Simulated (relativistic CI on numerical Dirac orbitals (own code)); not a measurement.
A reference radial Dirac CI calculation of Th gave the lowest total energy -26451.53148 Ha in 26 SCF steps, from this input:

```
atom Th  Z=90  charge=0  electrons=90
nucleus A=232  rms_radius_fm=5.7848
hamiltonian dirac-coulomb  breit=on  qed=on  c_scale=1
orbitals kli  potential=per-configuration
slater_scale 1
correlation none
mixing on
grid step=0.0125 r_max=323.6
scf mixing=0.4 start=green max_iterations=150 tolerance=2e-08 node_fill=0.05
configurations
  [Rn] 6d2 7s2
  [Rn] 6d3 7s
end
```

One setting was then changed, and the output read:

```
SCF 1: [Rn] 6d2 7s2
 iter      energy (Ha)   residual   last orbital (Ha)
    1    -26496.699995   1.75e+00     -0.17567
    2    -26508.361394   7.95e-01     -0.21088
    3    -26510.227511   2.87e-01     -0.24584
    4    -26510.432618   6.11e-02     -0.26005
    5    -26510.438235   5.45e-03     -0.26063
    6    -26510.439492   1.89e-03     -0.26162
    7    -26510.439838   2.44e-04     -0.26237
    8    -26510.439920   2.64e-04     -0.26249
    9    -26510.439864   4.72e-05     -0.26244
   10    -26510.439870   9.59e-07     -0.26245
   11    -26510.439869   5.10e-07     -0.26245
   12    -26510.439869   2.30e-08     -0.26245
   13    -26510.439869   1.91e-08     -0.26245
SCF 2: [Rn] 6d3 7s
 iter      energy (Ha)   residual   last orbital (Ha)
    1    -26496.633508   1.75e+00     -0.17567
    2    -26508.320361   7.95e-01     -0.20921
    3    -26510.186500   2.85e-01     -0.23476
    4    -26510.388940   5.86e-02     -0.23892
    5    -26510.394447   5.57e-03     -0.23553
    6    -26510.395915   3.10e-03     -0.23673
    7    -26510.395915   1.86e-04     -0.23673
    8    -26510.395940   7.81e-05     -0.23676
    9    -26510.395934   2.07e-05     -0.23674
   10    -26510.395937   7.60e-07     -0.23675
   11    -26510.395937   5.35e-07     -0.23675
   12    -26510.395937   2.15e-08     -0.23675
   13    -26510.395937   1.22e-08     -0.23675
orbital energies (Ha): 5d3/2 -3.5177  5d5/2 -3.2709  6s -1.7452  6p1/2 -1.1460  6p3/2 -0.8652  6d3/2 -0.2197  6d5/2 -0.2020  7s -0.2624
configuration averages (Ha): Dirac-Coulomb, Breit, QED
  6d2 7s2                     -26510.439869    0.000000   24.279515
  6d3 7s                      -26510.395937    0.000000   24.278899
levels: no., configuration, term, J, E (cm-1), weight
   1 6d2 7s2                3F   2                0.0  0.85
   2 6d3 7s                 5F   1             1352.6  0.98
   3 6d3 7s                 5F   2             1849.3  0.98
   4 6d2 7s2                3P   0             1876.0  0.65
   5 6d2 7s2                3F   3             1956.4  0.90
   6 6d2 7s2                3P   1             2339.0  0.63
   7 6d3 7s                 5F   3             2604.4  0.96
   8 6d2 7s2                3P   2             2616.4  0.51
   9 6d3 7s                 5F   4             3483.6  0.89
  10 6d2 7s2                3F   4             3941.0  0.80
  11 6d3 7s                 5F   5             4645.1  0.98
  12 6d2 7s2                1D   2             6273.6  0.65
  13 6d3 7s                 5P   1             8525.0  0.98
  14 6d2 7s2                1G   4             8761.2  0.76
lowest total energy -26486.195680 Ha
end: converged
```

(1) Which setting was changed?
A. SCF mixing
B. Breit term
C. Slater scale
D. end of the grid

## Answers

(1) B. The Breit term off.
